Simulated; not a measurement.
Relaxation of BHCl (start shape: bent 150). Method: frozen-core MP2/def2-TZVP, unrestricted.

Input:
```yaml
crystal:
  periodic: [false, false, false]
  atoms:
    - { symbol: B, position_ang: [0.2277, 0.0, -0.2587] }
    - { symbol: H, position_ang: [1.3343, 0.0, 0.0378] }
    - { symbol: Cl, position_ang: [-1.562, 0.0, 0.2209] }
basis:
  gaussian: { orbitals: def2-TZVP }
correlation:
  method: mp2
scf:
  omitted_lower_state_checks: [cluster_reference, increment]
magnetization:
  spin_polarized: true
  initial_magnetization: 1
relax:
  f_tol: 0.004
  max_steps: 150
  escape_saddle: false
```

Output:

```
[...]
these checks for a lower state are left out or cut short: cluster_reference, increment
integrals: 0.02 GiB planned
511 factors; integrals over basis functions are off by at most 3.3e-4 eV
mean field: 0.13 GiB planned
mean field evaluation 1: about -13188.9118 eV, gradient 9.7e0 eV
mean field evaluation 2: about -13188.9121 eV, gradient 9.7e0 eV
mean field evaluation 4: about -13190.0619 eV, gradient 2.1e0 eV
mean field evaluation 8: about -13190.1616 eV, gradient 1.7e-1 eV
mean field evaluation 16: about -13189.6108 eV, gradient 3.9e0 eV
mean field -13190.16260283 eV, -484.7295350407 hartree, gradient 2.0e-6 eV, S^2 0.756492; 4 other end points of the search recorded, 0 dependent functions left out
6 core orbitals not correlated
reference -13190.16260283 eV, -484.7295350407 hartree; 6, 5 occupied and 62, 63 virtual orbitals, 511 factors
densities: 0.12 GiB planned
second order -7.02105790 eV of doubles, -0.00000000 eV of singles
the calculation of the forces begins
mean field evaluation 32: about -13190.1624 eV, gradient 1.8e-2 eV
relax step   1: F+E_penalty+E_count = -13197.18366073 eV  Δ(F+E_penalty+E_count) = +0.000e0 eV  max|allowed force component| = 3.650e0 eV/Å  Δτ_max = 0.0000 Å  (121 SCF iters, accepted)
these checks for a lower state are left out or cut short: starts, cluster_reference, orbital_swaps, neighbouring_geometries, increment
integrals: 0.02 GiB planned
511 factors; integrals over basis functions are off by at most 3.7e-4 eV
mean field: 0.13 GiB planned
mean field -13190.66317967 eV, -484.7479309003 hartree, gradient 1.2e-6 eV, S^2 0.754822; 0 other end points of the search recorded, 0 dependent functions left out
6 core orbitals not correlated
reference -13190.66317967 eV, -484.7479309003 hartree; 6, 5 occupied and 62, 63 virtual orbitals, 511 factors
densities: 0.12 GiB planned
second order -7.01471372 eV of doubles, -0.00000000 eV of singles
the calculation of the forces begins
relax step   2: F+E_penalty+E_count = -13197.67789339 eV  Δ(F+E_penalty+E_count) = -4.942e-1 eV  max|allowed force component| = 1.656e0 eV/Å  Δτ_max = 0.1640 Å  (38 SCF iters, accepted)
these checks for a lower state are left out or cut short: starts, cluster_reference, orbital_swaps, neighbouring_geometries, increment
integrals: 0.02 GiB planned
511 factors; integrals over basis functions are off by at most 3.5e-4 eV
mean field: 0.13 GiB planned
mean field -13190.72414773 eV, -484.7501714351 hartree, gradient 1.4e-6 eV, S^2 0.755002; 0 other end points of the search recorded, 0 dependent functions left out
6 core orbitals not correlated
reference -13190.72414773 eV, -484.7501714351 hartree; 6, 5 occupied and 62, 63 virtual orbitals, 511 factors
densities: 0.12 GiB planned
second order -7.03867493 eV of doubles, -0.00000000 eV of singles
the calculation of the forces begins
relax step   3: F+E_penalty+E_count = -13197.76282266 eV  Δ(F+E_penalty+E_count) = -8.493e-2 eV  max|allowed force component| = 3.179e-1 eV/Å  Δτ_max = 0.1002 Å  (34 SCF iters, accepted)
these checks for a lower state are left out or cut short: starts, cluster_reference, orbital_swaps, neighbouring_geometries, increment
integrals: 0.02 GiB planned
511 factors; integrals over basis functions are off by at most 3.5e-4 eV
mean field: 0.13 GiB planned
mean field -13190.73471746 eV, -484.7505598654 hartree, gradient 1.2e-6 eV, S^2 0.754991; 0 other end points of the search recorded, 0 dependent functions left out
6 core orbitals not correlated
reference -13190.73471746 eV, -484.7505598654 hartree; 6, 5 occupied and 62, 63 virtual orbitals, 511 factors
densities: 0.12 GiB planned
second order -7.03551822 eV of doubles, -0.00000000 eV of singles
the calculation of the forces begins
mean field evaluation 64: about -13190.7347 eV, gradient 1.2e-6 eV
relax step   4: F+E_penalty+E_count = -13197.77023568 eV  Δ(F+E_penalty+E_count) = -7.413e-3 eV  max|allowed force component| = 9.615e-2 eV/Å  Δτ_max = 0.0218 Å  (32 SCF iters, accepted)
these checks for a lower state are left out or cut short: starts, cluster_reference, orbital_swaps, neighbouring_geometries, increment
integrals: 0.02 GiB planned
511 factors; integrals over basis functions are off by at most 3.5e-4 eV
mean field: 0.13 GiB planned
mean field -13190.73469513 eV, -484.7505590449 hartree, gradient 1.3e-6 eV, S^2 0.755004; 0 other end points of the search recorded, 0 dependent functions left out
6 core orbitals not correlated
reference -13190.73469513 eV, -484.7505590449 hartree; 6, 5 occupied and 62, 63 virtual orbitals, 511 factors
densities: 0.12 GiB planned
second order -7.03587930 eV of doubles, -0.00000000 eV of singles
the calculation of the forces begins
relax step   5: F+E_penalty+E_count = -13197.77057443 eV  Δ(F+E_penalty+E_count) = -3.388e-4 eV  max|allowed force component| = 4.130e-3 eV/Å  Δτ_max = 0.0052 Å  (34 SCF iters, accepted)
these checks for a lower state are left out or cut short: starts, cluster_reference, orbital_swaps, neighbouring_geometries, increment
integrals: 0.02 GiB planned
511 factors; integrals over basis functions are off by at most 3.5e-4 eV
mean field: 0.13 GiB planned
mean field -13190.73466098 eV, -484.7505577898 hartree, gradient 5.4e-6 eV, S^2 0.755005; 0 other end points of the search recorded, 0 dependent functions left out
6 core orbitals not correlated
reference -13190.73466098 eV, -484.7505577898 hartree; 6, 5 occupied and 62, 63 virtual orbitals, 511 factors
densities: 0.12 GiB planned
second order -7.03591397 eV of doubles, -0.00000000 eV of singles
the calculation of the forces begins
relax step   6: F+E_penalty+E_count = -13197.77057494 eV  Δ(F+E_penalty+E_count) = -5.117e-7 eV  max|allowed force component| = 8.218e-4 eV/Å  Δτ_max = 0.0002 Å  (22 SCF iters, accepted)
these checks for a lower state are left out or cut short: cluster_reference, increment
integrals: 0.02 GiB planned
511 factors; integrals over basis functions are off by at most 3.5e-4 eV
mean field: 0.13 GiB planned
mean field -13190.73466098 eV, -484.7505577898 hartree, gradient 5.4e-6 eV, S^2 0.755005; 1 other end points of the search recorded, 0 dependent functions left out
6 core orbitals not correlated
reference -13190.73466098 eV, -484.7505577898 hartree; 6, 5 occupied and 62, 63 virtual orbitals, 511 factors
densities: 0.12 GiB planned
second order -7.03591397 eV of doubles, -0.00000000 eV of singles
the calculation of the forces begins
mean field evaluation 96: about -13190.7344 eV, gradient 1.7e-2 eV
Total energy: -13197.77057494 eV, -485.0091228590 hartree
Atom 0 at     0.180516     0.000000    -0.449070 Å, force     0.000143    -0.000000    -0.000822 eV/Å
Atom 1 at     1.192927    -0.000000     0.173720 Å, force    -0.000337     0.000000     0.000471 eV/Å
Atom 2 at    -1.373443    -0.000000     0.275349 Å, force     0.000194     0.000000     0.000351 eV/Å
Dipole moment:     0.053426    -0.000000     0.088229 e Å
Checks for a lower state left out: cluster_reference, increment
```

Vibrations at the relaxed geometry, end of the output:

```
mean field: 0.13 GiB planned
mean field -13190.73438899 eV, -484.7505477945 hartree, gradient 1.7e-6 eV, S^2 0.755009; 0 other end points of the search recorded, 0 dependent functions left out
6 core orbitals not correlated
reference -13190.73438899 eV, -484.7505477945 hartree; 6, 5 occupied and 62, 63 virtual orbitals, 511 factors
densities: 0.12 GiB planned
second order -7.03617818 eV of doubles, -0.00000000 eV of singles
the calculation of the forces begins
Total energy: -13197.77057559 eV, -485.0091228826 hartree
Atom 0 at     0.180516     0.000000    -0.449070 Å, force     0.000147    -0.000000    -0.000823 eV/Å
Atom 1 at     1.192927     0.000000     0.173720 Å, force    -0.000337    -0.000000     0.000471 eV/Å
Atom 2 at    -1.373442     0.000000     0.275349 Å, force     0.000190     0.000000     0.000352 eV/Å
Dipole moment:     0.053425    -0.000000     0.088229 e Å
Vibrations: 861.37 932.69 2703.22 cm⁻¹, zero-point energy 0.278796 eV
Checks for a lower state left out: cluster_reference, increment
```

Outcome: the intended bonds are there, in a shape that is bent, 123°; minimum. <S²> of the reference = 0.76. Bonds are judged by distance (1.2 times the sum of covalent radii, 1.32 for bridging hydrogen, 1.5 where pieces are held stiffly; atoms across a flat four-ring of two O, N, S or halogen bridges, and doubly bridged s-block atoms, are not joined).
